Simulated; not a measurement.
Ideal-gas functions of `[AlH2]/[N]=C\[SeH]` at 600 K and 1 bar, from a frequency run at PBE0-D4/def2-TZVP.

Molar mass 135.99 g/mol, point group Cs (symmetry number 1), electronic degeneracy 1, moments of inertia 27.062, 446.239, 465.366 u Å². Harmonic wavenumbers (cm⁻¹, unscaled): 71, 152, 213, 298, 322, 550, 576, 589, 701, 771, 843, 869, 1309, 1836, 1949, 1956, 2439, 3028.

Use S(trans) = R[1.5 ln M + 2.5 ln T − 1.1517]; rotational temperatures θ = 24.2544 K / I; S(rot) = R[ln(√π/σ · √(T³/θAθBθC)) + 1.5]; for each mode x = 1.438777 ν̃/T, S = R[x/(eˣ − 1) − ln(1 − e⁻ˣ)] and H = RT x/(eˣ − 1); 1 cm⁻¹ = 0.0119627 kJ/mol; R = 8.31446 J/(mol·K).

Question: By hand: the entropy, in J/(mol·K).

Answer: Translation 184.7. Rotation: θ = 0.8963, 0.0544, 0.0521 K, giving 121.9. Vibration, mode by mode: 23.04, 16.75, 13.99, 11.28, 10.67, 6.59, 6.26, 6.10, 4.91, 4.30, 3.75, 3.57, 1.55, 0.56, 0.44, 0.44, 0.16, 0.05, in all 114.4. Electronic 0.0. Sum 421.0 J/(mol·K).

Question: By hand: H − E and G − E in kJ/mol, counted from the electronic energy.

Answer: Zero-point energy ½ × 18472 × 0.0119627 = 110.5; thermal vibration 34.4; translation, rotation and pV give 4 RT = 20.0. H − E = 164.9 kJ/mol, and G − E = 164.9 − 600 × 421.0/1000 = -87.7 kJ/mol.

Vibration gives 27 % of the entropy, 23.0 J/(mol·K) of it from the mode under 150 cm⁻¹: soft modes count most, and the harmonic formula is weakest for them. The sum counts one conformer and one mirror image; others add a mixing term.

Wall-clock times of runs on this molecule (8 atoms): PBE0-D4/def2-TZVP relaxation, 47 s; PBE0-D4/def2-TZVP vibrational analysis, 3 min. They ran on 2 threads of Arm Neoverse V2. The hosts were shared with other jobs. The program was a development build.
